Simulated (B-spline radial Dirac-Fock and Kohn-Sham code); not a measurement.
These are calculated numbers from an atomic code on a B-spline grid; the model is Dirac-Fock (average of configuration) total-energy differences with a finite nucleus, the Breit interaction including its frequency dependence, and self-energy and vacuum-polarisation corrections. Free atoms and ions in their tabulated ground configurations, energies from the vacuum level.

Q: Order these levels by binding energy, lowest first.
A. K³⁺ 2s
B. Ac⁴⁺ 4d5/2
C. In⁷⁺ 3d5/2
D. Se⁷⁺ 3s
E. Sg⁶⁺ 5p3/2
F. Sg⁵⁺ 5s

A: D (365.8 eV), A (432.0 eV), E (441.0 eV), C (574.3 eV), F (665.8 eV), B (690.0 eV).
